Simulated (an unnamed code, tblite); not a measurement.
Cost and result up the ladder for In₇As₇H₂₀ (34 atoms). The state is a singlet with charge 0. Geometry: PBE-D4/def2-SVP.

```xyz
34

In   -0.6270   -2.8482   -3.1648
In    2.4705    3.6070    1.0296
In    2.0363   -1.3330    0.3617
In   -0.1352    1.4311   -2.4300
In   -3.6265   -0.7950   -0.4840
In   -1.8812    0.2999    2.0518
In   -1.3699   -4.0114    1.3856
As    1.6089    3.3147   -1.5467
As    1.0015   -0.9248   -2.0563
As   -2.2332   -2.9775   -0.9796
As    3.2645    0.9929    1.0952
As    0.1955    3.6191    2.3688
As   -0.0895   -1.6390    1.9263
As   -1.9125    1.2890   -0.4483
H     0.2943   -4.3187   -3.2446
H    -1.4671   -1.9963   -4.4301
H     3.8353    4.6849    1.0937
H     3.2268   -2.6005    0.4721
H    -0.7987    1.8771   -3.9733
H    -5.3094   -0.5426   -0.8168
H    -3.4098   -0.7910    1.4951
H    -2.3425    1.2169    3.4415
H    -0.1148   -5.1664    1.0558
H    -2.7217   -4.0979    2.4751
H     2.8102    3.2726   -2.4922
H     1.0768    4.6628   -2.0327
H     2.2477   -0.8414   -2.9424
H    -3.3845   -3.8939   -1.4033
H     4.6662    0.8857    0.4886
H     3.7131    0.7373    2.5349
H     0.3711    2.1025    2.6053
H     0.9361    3.9318    3.6881
H     0.4978   -1.6591    3.3385
H    -2.8291    2.5114   -0.4629
```

The unnamed code on 2 threads of AMD EPYC 7R13 on a shared host and a share (18 GiB) of an NVIDIA H100 80GB HBM3; xTB runs through tblite. Times are rough, summed over both states, and most runs start from the orbitals of an earlier one. PBE0-D4/def2-SVP serves as the yardstick here, not as an exact answer. The other state is a doublet.

In the def2 sets In takes a core potential; there is no spin–orbit coupling. The xTB rows come from tblite. Single mean-field runs in def2-SVP are fitted with def2-universal-jkfit. HOMO above LUMO, or a gap near zero within one spin, warns that the state may not be the lowest or that an electron is smeared out.

Raw xTB energies of ions are shifted by several eV.

| level | functions | wall time | vertical IE (eV) | difference from PBE0-D4/def2-SVP (eV) | remarks |
| --- | --- | --- | --- | --- | --- |
| GFN2-xTB | 146 | – | 11.54 | 3.70 | – |
| GFN1-xTB | 166 | – | 10.77 | 2.93 | – |
| PBE-D4/def2-SVP (with forces) | 506 | 35 s | 7.41 | -0.43 | gap within one spin near zero (+1 doublet) |
| r2SCANh-D4/def2-SVP | 506 | 38 s | 7.73 | -0.11 | – |
| PBE0-D4/def2-SVP (with forces) | 506 | 41 s | 7.84 | 0.00 | – |
